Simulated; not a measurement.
`C=NB(F)[SiH3]` + `F[CH2][InH][F]` → `F[CH2][InH][SiH3]` + `C=NB(F)F`  (redistribution)

Program: an electronic-structure code. Geometries: PBE0-D4/def2-TZVP. ΔE: electronic, gas phase. CCSD(T)/CBS is the MP2 limit (def2-TZVPP, def2-QZVPP) plus CCSD(T) − MP2 in def2-TZVPP, frozen cores. DFT in def2-TZVPP. B3LYP here is the variant with VWN-RPA as its local correlation; programs differ in this. def2 core potentials past Kr. For In outer-core shells are correlated without core-valence functions, which leaves a few kJ/mol of doubt a bond. One conformer a species, not always the lowest.

`C=NB(F)[SiH3]`:

Cartesian coordinates in Å:
```
C 0.576 -1.347 1.665
N 0.724 -0.538 0.737
B 0.782 0.351 -0.298
F 1.968 0.841 -0.697
Si -0.935 0.920 -1.218
H 0.420 -1.015 2.697
H 0.599 -2.429 1.494
H -0.891 0.586 -2.668
H -1.131 2.392 -1.097
H -2.113 0.239 -0.615
```

`F[CH2][InH][F]`:

```xyz
7

F     0.880    1.764   -0.611
C     0.262    0.542   -0.824
In   -0.223   -0.462    1.028
F    -1.060   -2.166    0.505
H     0.928   -0.090   -1.417
H    -0.653    0.707   -1.399
H    -0.133   -0.295    2.718
```

`F[CH2][InH][SiH3]`:

Cartesian coordinates in Å:
```
F -0.881 2.228 2.134
C -0.692 1.732 0.849
In 0.140 -0.289 0.860
Si 0.592 -1.500 -1.373
H -1.658 1.747 0.333
H -0.026 2.418 0.315
H 0.468 -1.029 2.385
H -0.299 -2.688 -1.502
H 1.999 -1.987 -1.441
H 0.357 -0.631 -2.560
```

`C=NB(F)F`:

```xyz
7

C    -0.495    0.998    0.623
N    -0.414   -0.156    0.160
B     0.422   -0.999   -0.585
F     0.288   -1.104   -1.899
F     1.289   -1.802    0.014
H     0.285    1.758    0.492
H    -1.375    1.306    1.196
```

```tsv
level	ΔE (kcal/mol)	difference from CCSD(T)/CBS
PBE-D4	-20.1	3.0
B3LYP-D4	-21.9	1.2
ωB97X-V	-22.6	0.5
ωB97M-V	-24.4	-1.3
r2SCAN	-22.1	1.0
PBE0	-23.8	-0.7
B3LYP	-22.0	1.1
HF/def2-TZVPP	-28.8	-5.7
MP2/def2-TZVPP	-25.3	-2.2
SCS-MP2/def2-TZVPP	-24.7	-1.6
CCSD/def2-TZVPP	-26.3	-3.2
HF/def2-QZVPP	-28.2	-5.1
MP2/def2-QZVPP	-23.9	-0.8
SCS-MP2/def2-QZVPP	-23.4	-0.3
HF/CBS(def2)	-28.1	-5.0
MP2/CBS(def2)	-23.1	0.0
CCSD(T)/CBS	-23.1	0
```

Largest T1 diagnostic among the species: 0.015.

In def2-TZVPP, CCSD(T) changes the Hartree–Fock value by +3.5 kcal/mol (the triples alone add +1.0 kcal/mol) and MP2 changes it by +3.5 kcal/mol. From PBE to PBE0 (25 % exact exchange), in def2-TZVPP and without D4, ΔE moves by −3.6 kcal/mol.

CCSD(T)/CBS has its own doubt, a few kJ/mol and more with outer-core shells, so smaller differences from it don't rank the levels.

Wall times of runs on species here (7 to 10 atoms): PBE-D4/def2-TZVPP single point (4 runs), 1.9 to 2.1 s each on 2 to 4 threads; B3LYP-D4/def2-TZVPP single point (4 runs), 2.7 to 4.4 s each on 2 to 4 threads; B97M-V/def2-TZVPP single point (2 runs), 8 to 9 s each on 2 threads; wB97M-V/def2-TZVPP single point (4 runs), 8 to 11 s each on 2 to 4 threads; PBE0-D4/def2-TZVP relaxation (4 runs), 28 s to 1.7 min each on 2 to 4 threads; CCSD(T)/def2-TZVPP single point (4 runs), 71 s to 2.4 min each on 2 to 4 threads. The processor was Arm Neoverse V2. The hosts were shared with other jobs. The program was a development build.
